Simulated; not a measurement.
A set of 12 reactions (ligand exchange), with CCSD(T)/CBS values in kJ/mol:

| reaction | ΔE |
| --- | --- |
| `C[SiH2][Al]([F])[SiH3]` + `[NH2][Zn][OH]` → `[NH2][Zn][O][SiH3]` + `C[SiH2][AlH][F]` | -101.0 |
| `O[SiH2][SiH](O)[SiH3]` + HCl → `O[SiH2][SiH](O)Cl` + SiH₄ | -111.5 |
| `C[SiH](N)BF` + H₂Se → `C[SiH](N)[SeH]` + `BF` | -109.3 |
| `[NH2][Nb](=[S])([Cl])[Cl]` + H–F → `[NH2][Nb]([F])(=[S])[Cl]` + HCl | 7.0 |
| `C[O][Ga]([SH])[SH]` + H₂S → `[SH][Ga]([SH])[SH]` + CH₃OH | -34.2 |
| `O[SiH2][SiH](O)[SiH3]` + H–F → `O[SiH](F)[SiH3]` + `O[SiH3]` | -155.2 |
| `BO[SiH2]SC` + HI → `CS[SiH2]I` + `BO` | -4.0 |
| `FB([SiH3])C[SiH3]` + `[SiH3]C[SeH]` → `[SiH3]C[Se][SiH3]` + `CB(F)[SiH3]` | -49.0 |
| `C#[C][AlH][GeH3]` + `N=C=O` → `O=C=[N][GeH3]` + `C#[C][AlH2]` | -9.8 |
| `C[SiH](O)F` + HBr → `C[SiH](F)Br` + H₂O | 5.9 |
| `[NH2][Zn][SH]` + CH₃OH → `C[O][Zn][NH2]` + H₂S | 68.4 |
| `C[N](C)[K]` + CH₃OH → `C[O][K]` + `CNC` | -92.8 |

Program: an electronic-structure code. Geometries: PBE0-D4/def2-TZVP. ΔE: electronic, gas phase. CCSD(T)/CBS adds triple-zeta CCSD(T) − MP2 to the extrapolated MP2 energy (def2 sets, frozen cores). This one scheme is used for every species. Functionals use def2-TZVPP. B3LYP here is the variant with VWN-RPA as its local correlation; programs differ in this. def2 core potentials past Kr. For Br, Ga, Ge, I, K, Nb, Se outer-core shells are correlated without core-valence functions, which leaves a few kJ/mol of doubt a bond. Scalar relativity is left out up to krypton. One conformer a species, not always the lowest.

Give the mean, mean absolute and largest difference (level minus CCSD(T)/CBS, kJ/mol) for: PBE-D4, r2SCAN-D4, B3LYP-D4, B2PLYP, r2SCAN, B3LYP, MP2/def2-TZVPP, SCS-MP2/def2-TZVPP, CCSD/def2-TZVPP, MP2/def2-QZVPP, SCS-MP2/def2-QZVPP, HF/CBS(def2), MP2/CBS(def2), CCSD/CBS(def2). (An estimate is asked.)

The program gave:
| level | mean | mean absolute | largest |
| --- | --- | --- | --- |
| PBE-D4 | 5.9 | 11.3 | 31.3 |
| r2SCAN-D4 | 0.6 | 3.6 | -14.8 |
| B3LYP-D4 | 0.0 | 3.3 | -12.5 |
| B2PLYP | -1.8 | 5.5 | -12.8 |
| r2SCAN | 0.2 | 3.9 | -15.8 |
| B3LYP | -1.1 | 6.2 | -19.2 |
| MP2/def2-TZVPP | -1.9 | 6.1 | 15.0 |
| SCS-MP2/def2-TZVPP | -3.2 | 7.7 | -16.3 |
| CCSD/def2-TZVPP | 0.4 | 5.7 | 11.5 |
| MP2/def2-QZVPP | -3.1 | 6.1 | 17.1 |
| SCS-MP2/def2-QZVPP | -4.2 | 6.9 | -15.0 |
| HF/CBS(def2) | -10.2 | 16.8 | -41.8 |
| MP2/CBS(def2) | -3.6 | 7.0 | 18.9 |
| CCSD/CBS(def2) | -1.3 | 2.2 | -5.1 |

The largest T1 diagnostic in the set is 0.023, for `[NH2][Nb]([F])(=[S])[Cl]` (customary mark 0.02).

CCSD(T)/CBS is a level of theory with its own doubt, and the functionals carry their triple-zeta basis error, so these figures describe this set and don't rank the functionals.

Wall-clock times of runs on species here (2 to 13 atoms): PBE-D4/def2-TZVPP single point (42 runs), 0.2 to 5.5 s each on 2 to 4 threads; r2SCAN-D4/def2-TZVPP single point (42 runs), 0.45 to 18 s each on 2 to 4 threads; B3LYP-D4/def2-TZVPP single point (42 runs), 0.25 to 10 s each on 2 to 4 threads; PBE0-D4/def2-TZVP relaxation (42 runs), 0.6 s to 7.6 min each on 2 to 4 threads, plus one NVIDIA H100 GPU for one of the runs; MP2/def2-QZVPP single point (25 runs), 4.3 to 56 s each on 2 to 4 threads, plus one NVIDIA H100 GPU for one of the runs; PBE0-D4/def2-TZVP vibrational analysis (34 runs), 0.8 s to 5 min each on 2 to 4 threads. They ran on various AMD EPYC, Arm Neoverse and Intel Xeon processors (where recorded). Some hosts and some GPUs were shared with other jobs. The program was a development build.
